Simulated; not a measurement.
The numbers below are computed, except where a source is named.
Species: neutral tennessine. Configuration: [Rn] 5f14 6d10 7p5 6f2 (a chosen configuration; the ground configuration is not known). Level of theory: scalar-relativistic Kohn-Sham, LDA (Slater exchange, Perdew-Wang correlation), spin-polarised, spherical densities, finite nucleus; open shells are filled with parallel spins first (spin-orbit coupling, left out, can overturn this in heavy ions); Fermi nuclear charge, rms radius 6.13 fm (estimated from 0.836 A^(1/3) + 0.57 fm) (a radial shooting solver on a logarithmic mesh with Libxc functionals).

Unscreened Slater integrals over Kohn-Sham orbitals (hartree). They are taken over the spin-up orbitals.

F0(6f,6f): 0.11617
F2(6f,6f): 0.046480
F4(6f,6f): 0.027890
F6(6f,6f): 0.019713
F0(6f,7p): 0.17181
F2(6f,7p): 0.056881
G2(6f,7p): 0.043194
G4(6f,7p): 0.028835
F0(6f,6d): 0.18523
F2(6f,6d): 0.035906
F4(6f,6d): 0.017508
G1(6f,6d): 0.026389
G3(6f,6d): 0.016056
G5(6f,6d): 0.011365
F0(6f,6p): 0.18736
F2(6f,6p): 0.025785
G2(6f,6p): 0.0086184
G4(6f,6p): 0.0059913
F0(7p,7p): 0.35772
F2(7p,7p): 0.19745
F0(7p,6d): 0.43077
F2(7p,6d): 0.15681
G1(7p,6d): 0.061985
G3(7p,6d): 0.052912
F0(7p,6p): 0.44521
F2(7p,6p): 0.12067
G0(7p,6p): 0.018746
G2(7p,6p): 0.026611
F0(6d,6d): 0.67702
F2(6d,6d): 0.36636
F4(6d,6d): 0.24965
F0(6d,6p): 0.75426
F2(6d,6p): 0.38538
G1(6d,6p): 0.44261
G3(6d,6p): 0.28186
F0(6p,6p): 0.87906
F2(6p,6p): 0.48279

Derived for the open shells (J is the average intra-shell exchange parameter used in DFT+U). 7p: J = F2/5 = 0.03949 hartree. 6f: F4/F2 = 0.600, F6/F2 = 0.424, J = (286 F2 + 195 F4 + 250 F6)/6435 = 0.003677 hartree.

The calculation behind this took 0.45 s of wall time on one thread (processor not recorded).
